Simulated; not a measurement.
`BOB[SiH2][AlH2]` + `[OH][AlH2]` → `[AlH2][O][SiH2][AlH2]` + `BOB` at 600 K and 1 bar (cleavage of the Si–B bond).

Gas-phase electronic energies from the program, PBE0-D4/def2-TZVP geometries. CCSD(T)/CBS is the MP2 limit (def2-TZVPP, def2-QZVPP) plus CCSD(T) − MP2 in def2-TZVPP, frozen cores. This one scheme is used for every species. Each species was taken in one conformer, which may not be the lowest.

```csv
species,CCSD(T)/CBS energy (Eh),H − E (kJ/mol),S (J/(mol·K))
`BOB[SiH2][AlH2]`,-660.09328,258.7,523.8
`[OH][AlH2]`,-319.03157,103.2,300.4
`[AlH2][O][SiH2][AlH2]`,-851.94680,197.3,504.0
`BOB`,-127.21702,160.7,318.5
```

H − E and S are ideal-gas, rigid-rotor, harmonic terms from PBE0-D4/def2-TZVP, for one conformer and one mirror image of each species. 1 Eh = 2625.50 kJ/mol, R = 8.31446 J/(mol·K).

Task: By hand: ΔE, ΔH, ΔS and ΔG.

Result: ΔE = (-851.94680) + (-127.21702) − (-660.09328) − (-319.03157) = -0.03897 Eh = -102.3 kJ/mol. Δ(H − E) = 197.3 + 160.7 − 258.7 − 103.2 = -3.9, so ΔH = -106.2 kJ/mol. ΔS = 504.0 + 318.5 − 523.8 − 300.4 = -1.7 J/(mol·K). ΔG = -106.2 − 600 × (-1.7)/1000 = -105.2 kJ/mol.

Task: By hand: the equilibrium constant, and the temperature at which ΔG would vanish if ΔH and ΔS stayed fixed.

Result: log₁₀ K = −ΔG/(RT ln 10) = 9.2. ΔG = 0 at ΔH/ΔS = 62471 K, far beyond where these terms or the molecules hold.

The number of gas molecules stays the same, so ΔS is small and ΔH decides. A doubt of 5 kJ/mol in ΔE shifts log₁₀ K by 0.4 here. Other conformers and mirror images would add mixing entropy, several J/(mol·K) or more a flexible species. Modes under 60 cm⁻¹, often nearly free rotors, make the harmonic entropy too high. These are equilibria of isolated gas molecules and say nothing of rates. Largest T1 diagnostic: 0.017 (customary marks: 0.02 for closed shells, 0.045 for open ones).

Wall-clock times of runs on species here (5 to 12 atoms): PBE0-D4/def2-TZVPP single point (4 runs), 0.7 to 5.5 s each; MP2/def2-QZVPP single point (2 runs), 20 to 26 s each; PBE0-D4/def2-TZVP relaxation (4 runs), 2.9 s to 2.9 min each; CCSD(T)/def2-QZVPP single point (2 runs), 30 to 71 s each; CCSD(T)/def2-TZVPP single point (4 runs), 2.9 s to 6.9 min each; PBE0-D4/def2-TZVP vibrational analysis (4 runs), 22 s to 2.8 min each. They ran on 2 to 4 threads of Arm Neoverse V2 or Intel Xeon Platinum 8259CL (where recorded). Some hosts were shared with other jobs. The program was a development build.
